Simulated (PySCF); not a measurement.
Isomers of C6H12OSi, mass 128.066 u with the commonest isotopes. Level of theory: PBE0/pcSseg-1 in PySCF (dipole) on a GFN2-xTB geometry, gas phase. One conformer each, none proved a minimum here; rigid rotors.

Question: Order these by rotational constant A, largest first.
A. `[CH2:1]=[C:2]([CH3:3])[C@@H:4]1[SiH2:5][C@H:6]1[O:7][CH3:8]` with C1–C2–C4–Si5 50°, Si5–C6–O7–C8 152°
B. `[CH2:1]=[CH:2][CH2:3][O:4][SiH2:5][C:6](=[CH2:7])[CH3:8]` with C1–C2–C3–O4 130°, C2–C3–O4–Si5 -68°, C3–O4–Si5–C6 177°, O4–Si5–C6–C7 -3°
C. `[O:1]=[CH:2][C@@H:3]1[CH2:4][CH2:5][CH2:6][SiH2:7][CH2:8]1` with O1–C2–C3–C4 -129°, C2–C3–C4–C5 171°, C3–C4–C5–C6 70°, C4–C5–C6–Si7 -57°, C5–C6–Si7–C8 44°
D. `[CH3:1][C:2](=[O:3])[C@@H:4]1[CH2:5][C@:6]1([CH3:7])[SiH3:8]` with C1–C2–C4–C5 -130°
E. `[CH3:1][C:2](=[O:3])/[CH:4]=[CH:5]/[SiH:6]([CH3:7])[CH3:8]` with C1–C2–C4–C5 -176°, C4–C5–Si6–C7 22°
F. `[CH2:1]=[C:2]([CH3:3])[Si@@H:4]1[CH2:5][C@@H:6]1[O:7][CH3:8]` with C1–C2–Si4–C5 -165°, C5–C6–O7–C8 -161°
G. `[CH2:1]=[C:2]([CH:3]=[C:4]([CH3:5])[CH3:6])[O:7][SiH3:8]` with C1–C2–C3–C4 180°, C1–C2–O7–Si8 -1°
H. `[CH3:1][CH2:2][C:3]1=[CH:4][SiH2:5][CH2:6][CH2:7][O:8]1` with C1–C2–C3–C4 -99°, C3–C4–Si5–C6 4°, C4–Si5–C6–C7 -36°, Si5–C6–C7–O8 64°, C6–C7–O8–C3 -57°

Answer: B (4306 MHz), E (3354 MHz), H (3229 MHz), G (3146 MHz), C (3036 MHz), D (2491 MHz), F (2306 MHz), A (2108 MHz).

Question: Order these by rotational constant C, largest first.
A. `[CH2:1]=[CH:2][CH2:3][O:4][SiH2:5][C:6](=[CH2:7])[CH3:8]` with C1–C2–C3–O4 130°, C2–C3–O4–Si5 -68°, C3–O4–Si5–C6 177°, O4–Si5–C6–C7 -3°
B. `[CH2:1]=[C:2]([CH3:3])[C@@H:4]1[SiH2:5][C@H:6]1[O:7][CH3:8]` with C1–C2–C4–Si5 50°, Si5–C6–O7–C8 152°
C. `[O:1]=[CH:2][C@@H:3]1[CH2:4][CH2:5][CH2:6][SiH2:7][CH2:8]1` with O1–C2–C3–C4 -129°, C2–C3–C4–C5 171°, C3–C4–C5–C6 70°, C4–C5–C6–Si7 -57°, C5–C6–Si7–C8 44°
D. `[CH2:1]=[C:2]([CH3:3])[Si@@H:4]1[CH2:5][C@@H:6]1[O:7][CH3:8]` with C1–C2–Si4–C5 -165°, C5–C6–O7–C8 -161°
E. `[CH3:1][CH2:2][C:3]1=[CH:4][SiH2:5][CH2:6][CH2:7][O:8]1` with C1–C2–C3–C4 -99°, C3–C4–Si5–C6 4°, C4–Si5–C6–C7 -36°, Si5–C6–C7–O8 64°, C6–C7–O8–C3 -57°
F. `[CH3:1][C:2](=[O:3])/[CH:4]=[CH:5]/[SiH:6]([CH3:7])[CH3:8]` with C1–C2–C4–C5 -176°, C4–C5–Si6–C7 22°
G. `[CH2:1]=[C:2]([CH:3]=[C:4]([CH3:5])[CH3:6])[O:7][SiH3:8]` with C1–C2–C3–C4 180°, C1–C2–O7–Si8 -1°
H. `[CH3:1][C:2](=[O:3])[C@@H:4]1[CH2:5][C@:6]1([CH3:7])[SiH3:8]` with C1–C2–C4–C5 -130°

Answer: H (1076 MHz), D (1046 MHz), B (949.1 MHz), E (930.1 MHz), C (878.1 MHz), G (753.4 MHz), A (695.3 MHz), F (624.0 MHz).

Question: Order these by rotational constant B, largest first.
A. `[CH3:1][CH2:2][C:3]1=[CH:4][SiH2:5][CH2:6][CH2:7][O:8]1` with C1–C2–C3–C4 -99°, C3–C4–Si5–C6 4°, C4–Si5–C6–C7 -36°, Si5–C6–C7–O8 64°, C6–C7–O8–C3 -57°
B. `[CH3:1][C:2](=[O:3])/[CH:4]=[CH:5]/[SiH:6]([CH3:7])[CH3:8]` with C1–C2–C4–C5 -176°, C4–C5–Si6–C7 22°
C. `[O:1]=[CH:2][C@@H:3]1[CH2:4][CH2:5][CH2:6][SiH2:7][CH2:8]1` with O1–C2–C3–C4 -129°, C2–C3–C4–C5 171°, C3–C4–C5–C6 70°, C4–C5–C6–Si7 -57°, C5–C6–Si7–C8 44°
D. `[CH2:1]=[CH:2][CH2:3][O:4][SiH2:5][C:6](=[CH2:7])[CH3:8]` with C1–C2–C3–O4 130°, C2–C3–O4–Si5 -68°, C3–O4–Si5–C6 177°, O4–Si5–C6–C7 -3°
E. `[CH3:1][C:2](=[O:3])[C@@H:4]1[CH2:5][C@:6]1([CH3:7])[SiH3:8]` with C1–C2–C4–C5 -130°
F. `[CH2:1]=[C:2]([CH:3]=[C:4]([CH3:5])[CH3:6])[O:7][SiH3:8]` with C1–C2–C3–C4 180°, C1–C2–O7–Si8 -1°
G. `[CH2:1]=[C:2]([CH3:3])[C@@H:4]1[SiH2:5][C@H:6]1[O:7][CH3:8]` with C1–C2–C4–Si5 50°, Si5–C6–O7–C8 152°

Answer: E (1418 MHz), G (1235 MHz), A (1146 MHz), C (1111 MHz), F (968.1 MHz), D (758.2 MHz), B (722.9 MHz).

| SMILES | point group | Ia (u·Å²) | Ib (u·Å²) | Ic (u·Å²) | κ | μa (D) | μb (D) | μc (D) |
| --- | --- | --- | --- | --- | --- | --- | --- | --- |
| CC(=O)[C@@H]1C[C@]1(C)[SiH3] | C1 | 202.90 | 356.50 | 469.53 | -0.52 | 1.52 | 3.43 | 0.28 |
| C=CCO[SiH2]C(=C)C | C1 | 117.35 | 666.57 | 726.85 | -0.97 | 0.65 | 0.40 | 0.02 |
| CC(=O)/C=C/[SiH](C)C | C1 | 150.67 | 699.12 | 809.85 | -0.93 | 1.53 | 2.59 | 0.32 |
| C=C(C)[C@@H]1[SiH2][C@H]1OC | C1 | 239.70 | 409.36 | 532.50 | -0.51 | 0.51 | 0.45 | 0.39 |
| CCC1=C[SiH2]CCO1 | C1 | 156.50 | 440.99 | 543.35 | -0.81 | 0.03 | 0.46 | 0.22 |
| O=C[C@@H]1CCC[SiH2]C1 | C1 | 166.49 | 455.02 | 575.51 | -0.78 | 2.70 | 0.92 | 1.18 |
| C=C(C)[Si@@H]1C[C@@H]1OC | C1 | 219.20 | 402.27 | 483.37 | -0.67 | 0.39 | 0.31 | 0.83 |
| C=C(C=C(C)C)O[SiH3] | near Cs | 160.66 | 522.04 | 670.75 | -0.82 | 0.22 | 0.43 | 0.00 |

Time and hardware: 8 timed runs behind this (PBE0/pcSseg-1 NMR shielding; inputs of 20 atoms) needed 28 s to 2.2 min of wall time each (median 80 s), on one thread of various Arm Neoverse and Intel Xeon processors. The hosts were shared with other jobs.
